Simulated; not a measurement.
input.yaml

```yaml
crystal:
  periodic: [false, false, false]
  atoms:
    - { symbol: Ta, position_ang: [0.0, 0.0, 0.0] }
    - { symbol: F, position_ang: [2.28, 0.0, 0.0] }
    - { symbol: Cl, position_ang: [0.0, 0.0, 2.47] }
    - { symbol: Cl, position_ang: [0.0, 0.0, -2.47] }
    - { symbol: Cl, position_ang: [-1.235, 2.139, 0.0] }
    - { symbol: F, position_ang: [-0.965, -1.6714, 0.0] }
    - { symbol: P, position_ang: [0.8892, 2.2041, 1.5178] }
    - { symbol: H, position_ang: [1.296, 1.7607, 2.804] }
    - { symbol: H, position_ang: [1.9873, 2.8198, 0.861] }
    - { symbol: H, position_ang: [2.1179, 1.0589, 0.7292] }
basis:
  gaussian: { orbitals: def2-SVP }
hamiltonian:
  xc: hf
relax:
  f_tol: 0.15
  max_steps: 25
  restrain:
    - { distance: [0, 6], at: 3.72, k: 30.0 }
    - { distance: [9, 1], at: 2.12, k: 30.0 }
    - { distance: [0, 1], at: 1.93, k: 30.0 }
    - { distance: [9, 6], at: 1.42, k: 30.0 }
```

Run as:

```bash
$ dft run input.yaml --threads 4 --pin off --max-ram 5120MiB --backend cpu --events-out ev --progress --plain --runs-dir out
```

Hardware: 4 threads of Intel(R) Xeon(R) 6975P-C (Granite Rapids), on a shared host.

Q: Roughly how long does this run take, and how much memory?

A: 31 s, with a peak of 0.49 GiB, for 14 ionic steps.
